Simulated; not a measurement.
Values are calculated unless marked as measured or tabulated.
Isoelectronic series with 47 electrons, each ion in its NIST ground configuration. Level of theory: scalar-relativistic Kohn-Sham, PBE, spin-polarised, spherical densities, point nucleus; open shells are filled with parallel spins first (spin-orbit coupling, left out, can overturn this in heavy ions) (a radial shooting solver on a logarithmic mesh with Libxc functionals). Total energies (hartree) and mean radii <r> (bohr) (* marks an orbital that is empty in some or all of the ions):

ion    configuration  E (hartree)  5s up*  4d down   4d up  4p down
Ag     [Kr] 4d10 5s1  -5316.04184   3.143    1.407   1.429    1.000
Te5+   [Kr] 4d10 5s1  -6788.97611   1.812   0.9502  0.9544   0.8176
La10+  [Kr] 4d10 5s1   -8467.8992   1.371   0.7482  0.7501   0.6863
Sm15+  [Kr] 4d10 4f1  -10358.4813   1.126   0.6291  0.6289   0.5942
Ho20+  [Kr] 4d10 4f1  -12469.1428  0.9536   0.5409  0.5406   0.5213
Hf25+  [Kr] 4d10 4f1  -14807.6943  0.8277   0.4751  0.4749   0.4639
Ir30+  [Kr] 4d10 4f1  -17384.6567  0.7307   0.4239  0.4237   0.4176
Pb35+  [Kr] 4d10 4f1  -20212.7409  0.6531   0.3828  0.3826   0.3793
Fr40+  [Kr] 4d10 4f1  -23307.4283  0.5893   0.3490  0.3488   0.3471
U45+   [Kr] 4d10 4f1  -26687.8380  0.5355   0.3206  0.3205   0.3196
Bk50+  [Kr] 4d10 4f1  -30378.0452  0.4893   0.2965  0.2963   0.2958
No55+  [Kr] 4d10 4f1  -34409.1611  0.4490   0.2756  0.2755   0.2750

Cost: 12 timed runs behind this took 0.22 to 0.27 s of wall time each (median 0.25 s), on one thread (processor not recorded).
